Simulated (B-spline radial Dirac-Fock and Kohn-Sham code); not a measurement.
**Bh⁷⁺: input and output of one calculation**

ΔSCF core binding energies without Breit or QED terms, calculated with a B-spline atomic structure program. Keys: rel is the Hamiltonian (dirac, or spin-free x2c and nr, where L3 and M5 stand for the whole 2p and 3d shells), method is hf or an exchange,correlation pair (spin-unpolarised, also for the hole states), nuc the nuclear model, radius_factor scales its radius, rmax is the box in bohr, h the logarithmic mesh step, order the B-spline order, points the quadrature points per cell, c_factor scales the speed of light, and damp, ndamp, maxit and tol steer the iteration. The run stops when the commutator error falls below 10·tol·max(1, Z/10), or the numerical noise floor, and the energy has settled to about 1e-8 Ha; the virial ratio is −V/T.

Input (task.json):

```json
{"items": [{"Z": 107, "q": 7, "cfg": [[1, 0, 2], [2, 0, 2], [2, 1, 6], [3, 0, 2], [3, 1, 6], [3, 2, 10], [4, 0, 2], [4, 1, 6], [4, 2, 10], [4, 3, 14], [5, 0, 2], [5, 1, 6], [5, 2, 10], [5, 3, 14], [6, 0, 2], [6, 1, 6]], "A": 270, "rrms": 5.9733, "do": "settings", "holes": ["K", "L3", "M5"],
  "settings": [{"rel": "dirac", "method": "hf", "nuc": "fermi", "radius_factor": 1.0, "rmax": 80.0, "h": 0.3, "order": 8, "points": 10, "c_factor": 1.0, "maxit": 60, "damp": 0.5, "ndamp": 3, "tol": 1e-08}]}]}
```

Command: `python xray2_run.py task.json out`

Ground-state iterations:

```
iter   energy (Ha)        error
   1   -41726.47079043  7.17e+00
   2   -41750.36950500  1.02e+00
   3   -41759.71028580  2.41e-01
   4   -41760.21108088  8.64e-02
   5   -41760.26141998  2.34e-02
   6   -41760.26599143  8.02e-03
   7   -41760.26666271  9.64e-04
   8   -41760.26667633  2.29e-04
   9   -41760.26667680  4.26e-06
  10   -41760.26667680  6.14e-07
```

The ground state converged in 10 iterations, with total energy -41760.26668 Ha, virial ratio 1.73566 and highest orbital energy -128.48 eV. ΔSCF binding energies: K (1s) 170207.6 eV, L3 (2p3/2) 24645.9 eV, M5 (3d5/2) 5545.1 eV.
